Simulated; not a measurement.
`[CH3][AlH][C]1(O)BC1` + H–F → `OC1(F)BC1` + `[CH3][AlH2]`  (substitution at a C–Al bond)

Calculated with an electronic-structure code (gas phase, PBE0-D4/def2-TZVP geometries, no zero-point term in ΔE). CCSD(T)/CBS adds triple-zeta CCSD(T) − MP2 to the extrapolated MP2 energy (def2 sets, frozen cores). This one scheme is used for every species. Each species was taken in one conformer, which may not be the lowest.

| species | MP2/def2-QZVPP energy (Eh) |
| --- | --- |
| `[CH3][AlH][C]1(O)BC1` | -460.74396 |
| H–F | -100.36692 |
| `OC1(F)BC1` | -278.07152 |
| `[CH3][AlH2]` | -283.00176 |

(1) Work out ΔE.

Largest T1 diagnostic among the species: 0.014.

## Answers

(1) ΔE = (-278.07152) + (-283.00176) − (-460.74396) − (-100.36692) = 0.03760 Eh = +98.7 kJ/mol. CCSD(T)/CBS gives +86.6 kJ/mol.

The D4 term adds +12.0 kJ/mol with B3LYP and +6.8 kJ/mol with PBE0; it sums over pairs of atoms, weighted by their polarisabilities, and B3LYP, whose exchange is more repulsive, gets the larger term. From PBE to PBE0 (25 % exact exchange), in def2-TZVPP and without D4, ΔE moves by −3.3 kJ/mol. In def2-TZVPP, CCSD(T) changes the Hartree–Fock value by +60.2 kJ/mol (the triples alone add +10.0 kJ/mol) and MP2 changes it by +74.7 kJ/mol.

B3LYP here is the variant with VWN-RPA as its local correlation; programs differ in this.

Wall-clock times of runs on species here (2 to 14 atoms): PBE0-D4/def2-TZVPP single point (4 runs), 0.15 to 3 s each on 2 to 4 threads; CCSD(T)/def2-QZVPP single point (2 runs), 0.75 s to 6.2 min each on 2 threads. They ran on AMD EPYC 7R32 or Intel Xeon Platinum 8488C (where recorded). Some hosts were shared, so the times are rough. The program was a development build.
